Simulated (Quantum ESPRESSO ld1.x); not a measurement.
The numbers below are computed, except where a source is named.
Es15+, configuration [Hg] 5f4. Code: ld1.x of Quantum ESPRESSO 7.5. Model: non-relativistic Kohn-Sham, PBEsol, spin-unpolarised, spherical densities, point nucleus; relativity is left out, which matters for an element this heavy.

Unscreened Slater integrals over Kohn-Sham orbitals (cm^-1). Empty in this configuration: 6d, 6p, 7s.

F0(7s,7s): 96541
F0(7s,6d): 109290
G2(7s,6d): 16805
F0(7s,6p): 112080
G1(7s,6p): 11207
F0(7s,6s): 113290
G0(7s,6s): 7734.0
F0(7s,5f): 121550
G3(7s,5f): 7834.8
F0(6d,6d): 136690
F2(6d,6d): 74569
F4(6d,6d): 52080
F0(6d,6p): 143170
F2(6d,6p): 77308
G1(6d,6p): 95337
G3(6d,6p): 61403
F0(6d,6s): 145890
G2(6d,6s): 71623
F0(6d,5f): 161910
F2(6d,5f): 61499
F4(6d,5f): 34074
G1(6d,5f): 20365
G3(6d,5f): 20350
G5(6d,5f): 17220
F0(6p,6p): 151240
F2(6p,6p): 83400
F0(6p,6s): 154710
G1(6p,6s): 107980
F0(6p,5f): 174950
F2(6p,5f): 72934
G2(6p,5f): 29632
G4(6p,5f): 25531
F0(6s,6s): 158570
F0(6s,5f): 181260
G3(6s,5f): 32212
F0(5f,5f): 234870
F2(5f,5f): 122410
F4(5f,5f): 82555
F6(5f,5f): 61707

Derived for the open shells (J is the average intra-shell exchange parameter used in DFT+U). 5f: F4/F2 = 0.674, F6/F2 = 0.504, J = (286 F2 + 195 F4 + 250 F6)/6435 = 10340 cm^-1.

Run time: the calculation behind this took 1.1 s of wall time on one thread (processor not recorded).
